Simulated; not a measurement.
Basis sets compared for GeC4⁺. The state is a doublet with charge 1. Geometry B3LYP-D4/def2-SVP. The program on 4 threads of Intel Xeon 6975P-C on a shared host; times are rough, and most runs start from earlier orbitals.

Cartesian coordinates in Å:
```
Ge 1.0806 -2.1051 -0.7972
C -0.9487 0.2502 0.0177
C -0.7686 1.5848 0.4697
C 0.2485 -0.4903 -0.1746
C 0.3881 0.7605 0.4844
```

Another isomer (doublet) lies 1.46 eV lower at PBE0-D4/def2-TZVP; other spin states weren't run for this one.

| level | functions | energy (Eh) | HOMO (eV) | LUMO (eV) | wall time |
| --- | --- | --- | --- | --- | --- |
| PBE-D4/def2-SVP | 88 | -2227.9562 | -11.69 | -11.09 | 0.6 s |
| PBE0-D4/def2-SVP | 88 | -2227.9942 | -12.69 | -10.25 | 0.95 s |

(1) Estimate the rows for PBE-D4/def2-TZVP (with forces), PBE0-D4/def2-TZVP.

## Answers

(1) 
```csv
level,functions,energy (Eh),HOMO (eV),LUMO (eV),wall time
PBE-D4/def2-TZVP (with forces),172,-2228.3821,-11.70,-11.07,1.4 s
PBE0-D4/def2-TZVP,172,-2228.4228,-12.73,-10.22,2.2 s
```
